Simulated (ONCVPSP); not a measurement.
## C (Z = 6): ONCV pseudisation with PBEsol, scalar-relativistic reference atom.

ONCVPSP 4.0.1 input, shortened (lines: element, Z, core and valence counts, functional; n l f; lmax; l rc ep ncon nbas qcut; lloc lpopt rc5 dvloc0; l nproj debl; icmod fcfact rcfact), PBEsol, scalar-relativistic:

```
  C 6.00    1    1  -116133      upf
    1    0    2.00
    2    0    1.00
    1
    0    1.00    0.00    4    8    5.50
    1    1.05    0.25    3    6    6.40
    4    5    0.75    0.00
    0    2    2.50
    1    3    0.40
    2    0.55    0.75
```

In the p channel the program set the typed energies aside and used 0.050, 0.450, 0.850 Ha.

All-electron outer shells of the reference configuration (PBEsol, scalar-relativistic, ld1.x):

```
shell  level (eV)  outermost node (bohr)  outermost maximum (bohr)
   1s     -330.39                      –                      0.18
   2s      -55.83                   0.37                      1.09
```

Calculated quality:

| Item | Value |
| --- | --- |
| Cutoffs needed | 45 Ha and 155 Ha (the cutoffs (Ha) at which the residual kinetic energy of the hardest occupied pseudo-wave falls to 1 and 0.1 mHa per electron) |
| Ghost test | ghosts flagged at negative energy: p at -710.7 eV; no localised positive-energy state flagged; a true bound ghost makes a file unfit for plane-wave use |
| Largest excitation error | +370 meV (all-electron minus pseudo) for 2s1 2p2, out of 4 test configurations |
| rms error of d²Exc/dni dnj | 6.71 mHa without and 5.44 mHa with the model core |

Generation and tests took about 3.9 s on one core of a shared server CPU.
